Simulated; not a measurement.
Correlation energies from several functionals, in hartree. Species: Fr [Rn] 7s1; Te41+ [Ne] 3s1; Cd [Kr] 4d10 5s2. All-electron calculation, non-relativistic Kohn-Sham, exchange-only PBE, spin-polarised, spherical densities, point nucleus. Program: a radial shooting solver on a logarithmic mesh with Libxc functionals. Every spin shell is full or empty, so the densities are truly spherical. Functionals are evaluated on that one density, not self-consistently.

functional,Fr,Te41+,Cd
PW92,-9.0754,-1.3832,-4.5483
PZ,-9.0861,-1.3868,-4.5465
Wigner,-4.6654,-0.57491,-2.5589
Chachiyo,-8.9789,-1.3737,-4.4872
LYP,-4.7023,-0.55522,-2.4232
PW91,-5.7531,-0.57078,-2.7345
revTPSS,-5.4074,-0.46888,-2.5669
SCAN,-5.3960,-0.46861,-2.5376

Timing: 3 timed runs behind this took 0.11 to 0.34 s of wall time each, on one thread (processor not recorded).
